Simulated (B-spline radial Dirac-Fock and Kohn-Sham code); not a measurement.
**EELS cross sections of the Rn M3 (3p3/2) edge**

System: the Rn atom in the configuration [Xe] 4f14 5d10 6s2 6p6. These are calculated numbers from a radial finite-basis atomic code; the model is the first Born approximation with generalised oscillator strengths from a Dirac-Hartree-Slater potential (longitudinal and transverse terms; continuum final states only, so no white lines or fine structure). The edge is taken at 3538.0 eV (tabulated value).

Edge shape dσ/dE in barn per eV:

```csv
E − edge (eV),"100 kV, 100 mrad","200 kV, 50 mrad","200 kV, 100 mrad"
1,0.455,0.310,0.371
3,0.536,0.366,0.437
6,0.612,0.404,0.505
10,0.869,0.506,0.751
15,0.862,0.496,0.749
20,0.766,0.451,0.660
30,0.712,0.427,0.611
40,0.697,0.420,0.597
50,0.684,0.416,0.585
65,0.668,0.408,0.571
80,0.656,0.401,0.561
100,0.642,0.393,0.550
125,0.627,0.384,0.538
150,0.613,0.376,0.527
200,0.586,0.359,0.506
250,0.561,0.343,0.487
300,0.537,0.328,0.468
```

For the first setting the maximum lies 10 eV above the edge. The intensity 300 eV above the edge is 62 % of the maximum.
